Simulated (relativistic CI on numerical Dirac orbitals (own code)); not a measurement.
**Energy levels of Bh III**

Computed by Dirac-Coulomb-Breit CI, separate exchange-only KLI orbitals for each configuration, model QED, valence Slater integrals scaled by 0.85, P86 correlation energy added to each configuration (own radial code, finite nucleus).

Configuration list (outside the closed core [Rn] 5f14): 6d4 7s, 6d3 7s2, 6d5, 6d4 7p, 6d2 7s2 7p, 6d3 7s 7p, 6d4 7d, 6d3 7s 6f, 6d4 7f, 6d4 8s, 6d2 7s2 6f, 6d3 7s 8s, 6d3 7s 8p, 6d3 7s 7d, 6d2 7s2 7f, 6d4 8p, 6d4 6f, 6d3 7s 9s, 6d3 7s 8d, 6d3 7p 7d, 6d4 9s, 6d3 7s 9p, 6d3 7s 5g, 6d2 7s 7p 7d, 6d4 8d, 6d3 7s 10s, 6d4 9p, 6d2 7s 7p2, 6d 7s2 7p2, 6d2 7p3, 6d 7s 7p3, 6d2 7p2 7d, 6d 7s 6f 7p2, 6d2 7s2 7d, 6d 7s2 7p 7d, 6d 7s2 6f 7d, 6d3 7p2, 6d2 6f 7p2, 6d2 7s2 8s, 6d 7s2 7p 8s, 6d 7s2 6f 8s. Double excitations out of closed p, d and f shells are left out; levels of such configurations are missing from the list, as are those of other unlisted configurations, and high levels can miss mixing partners.

| No. | Configuration | Term | J | E (eV) | % | Next component (%) |
| --- | --- | --- | --- | --- | --- | --- |
| 1 | 6d4(5D) 7s | 6D | 1/2 | 0.0000 | 52 | 36 4P |
| 2 | 6d4(5D) 7s | 6D | 3/2 | 0.6509 | 71 | 20 4P |
| 3 | 6d3 7s2 | 4F | 3/2 | 0.9814 | 50 | 21 2D |
| 4 | 6d4(5D) 7s | 6D | 5/2 | 1.1851 | 83 | 4 4F |
| 5 | 6d4(5D) 7s | 6D | 7/2 | 1.5299 | 75 | 13 4F |
| 6 | 6d4(5D) 7s | 6D | 1/2 | 1.7131 | 37 | 15 4P |
| 7 | 6d5 | 6S | 5/2 | 1.7280 | 20 | 19 4P |
| 8 | 6d4(5D) 7s | 6D | 9/2 | 1.7494 | 57 | 28 4F |
| 9 | 6d3 7s2 | 4P | 3/2 | 1.9733 | 23 | 21 6d4 7s 4P |
| 10 | 6d3 7s2 | 4F | 5/2 | 2.0381 | 44 | 15 6d5 6S |
| 11 | 6d3 7s2 | 4F | 7/2 | 2.5408 | 39 | 16 2G |
| 12 | 6d4(3H) 7s | 4H | 7/2 | 2.6059 | 36 | 20 2G |
| 13 | 6d4(3G) 7s | 4G | 5/2 | 2.6143 | 26 | 12 6d5 2F |
| 14 | 6d4(5D) 7s | 4D | 1/2 | 2.7398 | 41 | 22 2P |
| 15 | 6d4(5D) 7s | 4D | 3/2 | 2.8211 | 30 | 18 4F |
| 16 | 6d5 | 6S | 5/2 | 2.8888 | 24 | 13 6d4 7s 4D |
| 17 | 6d3 7s2 | 2G | 9/2 | 2.9371 | 29 | 24 4F |
| 18 | 6d4(3H) 7s | 4H | 9/2 | 2.9825 | 37 | 17 4G |
| 19 | 6d5 | 6S | 5/2 | 3.0366 | 24 | 16 6d4 7s 4P |
| 20 | 6d4(3G) 7s | 4G | 7/2 | 3.0774 | 21 | 14 6d3 7s2 4F |
| 21 | 6d4(3H) 7s | 4H | 11/2 | 3.5085 | 52 | 34 4G |
| 22 | 6d3 7s2 | 4F | 3/2 | 3.5433 | 18 | 18 6d4 7s 2D |
| 23 | 6d4(3G) 7s | 4G | 9/2 | 3.5849 | 18 | 14 6d5 4G |
| 24 | 6d4(3G) 7s | 4G | 5/2 | 3.5912 | 25 | 21 4D |
| 25 | 6d4(3G) 7s | 4G | 5/2 | 3.6325 | 15 | 12 2D |
| 26 | 6d3 7s2 | 2P | 1/2 | 3.6539 | 35 | 21 6d4 7s 4D |
| 27 | 6d4(3H) 7s | 4H | 7/2 | 3.6966 | 26 | 21 4D |
| 28 | 6d4(1S) 7s | 2S | 1/2 | 3.7130 | 23 | 19 6d3 7s2 4P |
| 29 | 6d4(3D) 7s | 4D | 7/2 | 3.8574 | 25 | 15 6d5 4D |
| 30 | 6d4(3F) 7s | 4F | 3/2 | 3.9062 | 44 | 24 4D |

Energies count from the lowest computed level. Percentages are summed over parent terms; the parents shown are those of the largest component, closed shells are left out there.

The mean weight of the leading LS term, summed over parents, in these 30 levels is 37 %, and that of the leading jj configuration (from the same eigenvectors) 47 %, so jj coupling describes them better and the LS labels are nominal.

Correlation outside the listed configurations is missing or only estimated: errors of thousands of cm⁻¹ between configurations and terms are usual at this charge. Rates and lifetimes follow the computed energies and can be off by large factors. The fine structure of a lone outer electron comes out too small, for d and f at times inverted, and misplaced configurations move strength between like terms.

LS names give the leading component of a level, which can be under half, so a name can repeat, a term be missing and a line seem to break the LS rules.

The run behind this took 20 s on one thread of AMD EPYC 7R43 (Zen 3). The host was shared with other jobs.
